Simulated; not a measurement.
Reactions of `[SiH3]C=C([SiH3])[SiH3]`.

Calculated with an electronic-structure code (gas phase, PBE0-D4/def2-TZVP geometries, no zero-point term in ΔE). CCSD(T)/CBS adds triple-zeta CCSD(T) − MP2 to the extrapolated MP2 energy (def2 sets, frozen cores). This one scheme is used for every species, atoms too. Double bonds are as drawn, so ΔE can hold a change between cis and trans. Open shells (•) are unrestricted, without spin–orbit coupling. Spin–orbit coupling would lower the free atoms: a little for C, Si. For Ga, Ge, Se outer-core shells are correlated without core-valence functions, so the limit isn't a true one: a few kJ/mol of doubt a bond, and 10 to 20 or more in all where bonds break to atoms. Scalar relativity is left out up to krypton. Each species was taken in one conformer, which may not be the lowest.

```
                                                                                      reaction  CCSD(T)/CBS(def2) (kJ/mol)
            `[SiH3]C=C([SiH3])[SiH3]` + `[SH][GaH2]` → `[SiH3][GaH][SH]` + `C=C([SiH3])[SiH3]`                           ?
                 `[SiH3]C=C([SiH3])[SiH3]` + `NB[SeH]` → `[SiH3]NB[SeH]` + `[SiH3]/C=C/[SiH3]`                         -50
                                    `[SiH3]C=C([SiH3])[SiH3]` → `[SiH3]/C=C/[SiH3]` + `[SiH2]`                         229
                 `[SiH3]C=C([SiH3])[SiH3]` + `CC(C)=N` → `CC(C)=N[SiH3]` + `C=C([SiH3])[SiH3]`                         -39
            `[SiH3]C=C([SiH3])[SiH3]` + `[SH][GeH3]` → `[SiH3][S][GeH3]` + `[SiH3]/C=C/[SiH3]`                           ?
`[SiH3]C=C([SiH3])[SiH3]` + `[OH][Al]([F])[F]` → `[F][Al]([F])[O][SiH3]` + `C=C([SiH3])[SiH3]`                        -119
                                              `[SiH3]C=C([SiH3])[SiH3]` → 2 C• + 10 H• + 3 Si•                        4993
                 `[SiH3]C=C([SiH3])[SiH3]` + `FC1NCO1` → `FC1OCN1[SiH3]` + `[SiH3]/C=C/[SiH3]`                         -55
                                 `[SiH3]C=C([SiH3])[SiH3]` + CH₄ → `CC=C([SiH3])[SiH3]` + SiH₄                           ?
                   `[SiH3]C=C([SiH3])[SiH3]` + `CB(C)O` → `CB(C)O[SiH3]` + `C=C([SiH3])[SiH3]`                         -94
```

Problem. Fill in the missing values. (Estimate.)

Solution. The program gave: `[SiH3]C=C([SiH3])[SiH3]` + `[SH][GaH2]` → `[SiH3][GaH][SH]` + `C=C([SiH3])[SiH3]`: -36.4 kJ/mol; `[SiH3]C=C([SiH3])[SiH3]` + `[SH][GeH3]` → `[SiH3][S][GeH3]` + `[SiH3]/C=C/[SiH3]`: -70.7 kJ/mol; `[SiH3]C=C([SiH3])[SiH3]` + CH₄ → `CC=C([SiH3])[SiH3]` + SiH₄: +24.3 kJ/mol.

Largest T1 diagnostic: 0.014, for `[SiH2]`.

Wall-clock times of runs on species here (3 to 15 atoms): PBE0-D4/def2-TZVP relaxation (21 runs), 0.85 s to 5 min each on 2 to 4 threads, plus one NVIDIA H100 GPU for 2 of the runs; PBE0-D4/def2-TZVP vibrational analysis (15 runs), 0.9 s to 5.7 min each on 2 to 4 threads, plus one NVIDIA H100 GPU for one of the runs. They ran on various AMD EPYC, Arm Neoverse and Intel Xeon processors (where recorded). Some hosts and some GPUs were shared with other jobs. The program was a development build.
